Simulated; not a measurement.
Valence configurations of Po I. Calculated with a radial shooting solver on a logarithmic mesh with Libxc functionals: scalar-relativistic Kohn-Sham, r2SCAN, spin-polarised, spherical densities, finite nucleus; open shells are filled with parallel spins first (spin-orbit coupling, left out, can overturn this in heavy ions); meta-GGA in the generalised Kohn-Sham scheme; Fermi nuclear charge, rms radius 5.5628 fm. Energies are relative to [Hg] 6p4; eigenvalues in eV for spin up.

| valence | E (eV) | moment (Bohr magnetons) | e(4f) | e(5d) | e(6p) | e(6s) |
|---|---|---|---|---|---|---|
| [Hg] 6p4 | 0.000 | 2 | -174.98 | -34.112 | -6.479 | -18.030 |
| [Xe] 4f14 5d10 6s1 6p5 | 11.545 | 2 | -176.83 | -35.918 | -7.216 | -19.374 |
| [Xe] 4f14 5d9.5 6s1.5 6p5 | 20.835 | 2 | -179.20 | -37.534 | -7.231 | -19.622 |
| [Xe] 4f14 5d9 6s2 6p5 | 30.320 | 2 | -181.59 | -39.167 | -7.261 | -19.881 |
| [Xe] 4f14 5d9 6s1.5 6p5.5 | 36.484 | 2 | -182.47 | -40.016 | -7.600 | -20.501 |
| [Xe] 4f14 5d8 6s2 6p6 | 63.096 | 2 | -188.16 | -44.111 | -7.990 | -21.612 |

NIST lists [Hg] 6p4 as the ground configuration; this level of theory agrees among the configurations tried. The energies are those of spherical high-spin densities, not of single terms.

Cost: 6 timed runs behind this needed 0.33 s of wall time each, on one thread (processor not recorded).
